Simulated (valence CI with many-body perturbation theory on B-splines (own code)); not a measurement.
Ra LXXXIV: key properties

Calculated by valence CI with perturbative core correlation (CI+MBPT): three valence electrons over a frozen Dirac-Fock core [He], a basis of 9 s, 9 p, 8 d, 6 f, 3 g, 1 h functions for each j, with the one-electron correlation potential Σ1, the two-electron term Σ2, the three-electron term Σ3, Breit, model QED; selected CI, second order for the rest, scaled by the run's own slope (own B-spline code, finite nucleus).

No measured spectrum was set against this ion. As an estimate, large intervals hold to a few tenths of a per cent, small ones and those within an open d or f shell to about a per cent.

Levels are named by their leading jj configuration (3d3/2^4 stands for four electrons in 3d with j = 3/2), which in mixed levels can hold well under half, so a name can repeat and another be missing.

Rates and lifetimes use the calculated energies. Strong lines usually hold to 10 to 20 %, long lifetimes can be off by a factor of two.

Problem. What is the ground level?

Solution. (2s^2 2p1/2) J=1/2, composition 100 % 2s2 2p 2P°, g = 0.590.

Problem. Name the longest-lived excited levels whose lifetime is computed, and their main decay.

Solution. (2s 2p1/2 2p3/2) J=5/2 at 264.6 Ry lives 64.0 ps, mostly by E1 to (2s^2 2p3/2) J=3/2; (2s 2p1/2^2) J=1/2 at 27.4 Ry lives 23.8 ps, mostly by E1 to (2s^2 2p1/2) J=1/2; (2s^2 2p3/2) J=3/2 at 242.0 Ry lives 2.20 ps, mostly by E1 to (2s 2p1/2^2) J=1/2.

Problem. How well does LS coupling describe the low levels?

Solution. Among the lowest 20 levels the leading LS term, summed over configurations, holds 76 % on average. For single configurations the figures are 75 % in LS and 100 % in jj coupling. Terms mix most in the J = 1/2 level at 27.4 Ry, where the leading one holds 47 %.

Problem. What are the static dipole polarisabilities of the lowest levels?

Solution. (2s^2 2p1/2) J=1/2 6.11e-05 bohr³, of which the core gives 9.20e-08.

Problem. What is the ionisation energy?

Solution. 28359 eV; NIST lists 28370 ± 190 eV (theoretical).

Problem. Among levels below 1339.3 Ry, which E1 lines absorb most strongly from the ground level?

Solution. to (2s^2 3d3/2) J=3/2 at 0.07168 nm, f = 0.513; to (2s 2p1/2 2p3/2) J=3/2 at 0.3353 nm, f = 0.240; to (2s 2p1/2 3p1/2) J=3/2 at 0.07506 nm, f = 0.189.

Problem. Where does the other parity begin?

Solution. At (2s 2p1/2^2) J=1/2, 27.4 Ry.

The calculation behind this needed 9 s on one thread of Arm Neoverse V2. The host was shared, so the time is rough.
